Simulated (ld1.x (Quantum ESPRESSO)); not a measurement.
**Configuration tests for uranium (TM)**

```json
{"Element": "U (Z = 92)", "Generator": "ld1.x (Quantum ESPRESSO) 7.5", "Type": "norm-conserving Troullier–Martins (Kleinman–Bylander form)", "Functional": "PBEsol", "Relativity": "fully relativistic", "Frozen core": "[Xe] 4f14 5d10 6s2", "Valence charge": "12", "Reference configuration": "5f3 6p6 6d1 7s2 7p0", "Partial waves": "7s (bound): rc 2.65 bohr; 6d (bound): rc 2.90 bohr; 5f (bound): rc 1.80 bohr; 6p (bound): rc 1.65 bohr", "Local potential": "the p channel", "Core correction": "none"}
```

Open shells are filled in proportion to 2j + 1 (rel_dist='average').

Energies are relative to the spin-unpolarised reference configuration 5f3 6p6 6d1 7s2 7p0; without spin polarisation the order of configurations can differ from experiment. Not all tests gave a result: 1 of 7 tests not solved or not reliable. Left out of the table: 5f3 6p6 6d1 7s0 7p2 (solver errors, printed error -921 eV). The p channel is local and has no spin–orbit splitting in the pseudo-atom.

```
valence configuration  charge  ΔE all-electron (eV)  error AE − PS (meV)
  5f3 6p6 6d1 7s1 7p0      +1                 6.754                  +13
  5f3 6p6 6d1 7s0 7p0      +2                18.789                 -2.0
  5f3 6p6 6d0 7s0 7p0      +3                36.873                  +11
  5f3 6p6 6d0 7s2 7p0      +1                 5.438                  +77
  5f2 6p6 6d2 7s2 7p0       0                 1.954                 +322
  5f3 6p6 6d2 7s0 7p0      +1                 8.260                  -11
```

These tests converged, but a pseudo level misses the all-electron one widely, so the file describes the atom poorly there or has found another state: 5f3 6p6 6d1 7s1 7p0: 6p by 6.6 eV; 5f3 6p6 6d1 7s0 7p0: 6p by 6.5 eV; 5f3 6p6 6d0 7s0 7p0: 6p by 6.6 eV (a node warning on the way); 5f3 6p6 6d0 7s2 7p0: 6p by 6.9 eV; 5f2 6p6 6d2 7s2 7p0: 6p by 7.7 eV; 5f3 6p6 6d2 7s0 7p0: 6p by 6.4 eV. ld1.x printed “convergence not achieved” for 3 of the counted tests; their residual had stalled under 1e-8, short of the target of 1e-14.

An occupied level of the Bessel-basis test differs from the generator's by 0.58 Ry, so cutoffs and ghosts were not judged. The potential misses its own reference levels by up to 6.4 eV, so it is not fit for use.

The run behind this took 6.8 s of wall time on one thread (processor not recorded).
